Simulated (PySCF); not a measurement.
Solvent effects on NMR parameters

Molfile (atoms numbered from 1):
```
C3H9BO
     RDKit          3D

 14 13  0  0  0  0  0  0  0  0999 V2000
    2.0002   -0.6321   -0.4840 B   0  0  0  0  0  0  0  0  0  0  0  0
    0.7468   -0.7822   -0.0422 O   0  0  0  0  0  0  0  0  0  0  0  0
   -0.2437    0.2370   -0.1376 C   0  0  0  0  0  0  0  0  0  0  0  0
   -0.6880    0.6031    1.2649 C   0  0  0  0  0  0  0  0  0  0  0  0
   -1.3771   -0.2782   -1.0024 C   0  0  0  0  0  0  0  0  0  0  0  0
    2.3525    0.4116   -0.9991 H   0  0  0  0  0  0  0  0  0  0  0  0
    2.7470   -1.5726   -0.3440 H   0  0  0  0  0  0  0  0  0  0  0  0
    0.2161    1.1190   -0.6205 H   0  0  0  0  0  0  0  0  0  0  0  0
    0.1553    0.9953    1.8517 H   0  0  0  0  0  0  0  0  0  0  0  0
   -1.4758    1.3698    1.2342 H   0  0  0  0  0  0  0  0  0  0  0  0
   -1.0840   -0.2841    1.7821 H   0  0  0  0  0  0  0  0  0  0  0  0
   -1.8078   -1.1907   -0.5628 H   0  0  0  0  0  0  0  0  0  0  0  0
   -1.0172   -0.5205   -2.0130 H   0  0  0  0  0  0  0  0  0  0  0  0
   -2.1722    0.4766   -1.0891 H   0  0  0  0  0  0  0  0  0  0  0  0
  1  2  1  0
  2  3  1  0
  3  4  1  0
  3  5  1  0
  1  6  1  0
  1  7  1  0
  3  8  1  0
  4  9  1  0
  4 10  1  0
  4 11  1  0
  5 12  1  0
  5 13  1  0
  5 14  1  0
M  END
```

GIAO PBE0/pcSseg-1 in PySCF 2.14.0 with density-fitted response routines on one PBE0-D3(BJ)/def2-SVP conformer, non-relativistic, equivalent nuclei averaged. Solvents enter as an IEF-PCM continuum (cyclohexane with ε = 2.0, chloroform with ε = 4.7) around the gas-phase geometry. Shifts are referred to BF3·OEt2, TMS computed in the same medium.

Gas phase, δ in ppm: B1 45.9, C3 80.8, C4/C5 26.4, H6/H7 5.12, H8 4.02, H9/H10/H11/H12/H13/H14 1.29. Dipole moment 1.90 D.

Q: How does each δ change in the continuum?

A: 
```csv
atoms,environment,"Δδ, cyclohexane","Δδ, chloroform"
B1,"boron bonded to O, 2 H",-0.1,-0.1
C3,sp3 CH bonded to O,+0.5,+1.0
C4/C5,methyl carbon,+0.1,+0.3
H6/H7,hydrogen on a boron bonded to O,-0.05,-0.08
H8,hydrogen on an sp3 CH bonded to O,+0.06,+0.12
H9/H10/H11/H12/H13/H14,hydrogen on a methyl carbon,+0.02,+0.03
```

Changes are relative to the gas phase. The dipole moment becomes 2.09 D in cyclohexane, 2.24 D in chloroform.

Q: Which of the listed nuclei move most (in ppm), and what does the model miss? (N and O are left out, as their reference compounds move with the solvent too.)

A: C3 (sp3 CH bonded to O, +1.0 ppm) in chloroform. A continuum only polarises the solute; specific hydrogen bonds, the anisotropy of aromatic solvents and changes of geometry or conformer are outside it.

Run times: 3 timed runs behind this (PBE0/pcSseg-1 NMR shielding; inputs of 14 atoms) needed 11 to 32 s of wall time each, on one thread of Arm Neoverse V1 (where recorded). Some hosts were shared with other jobs.
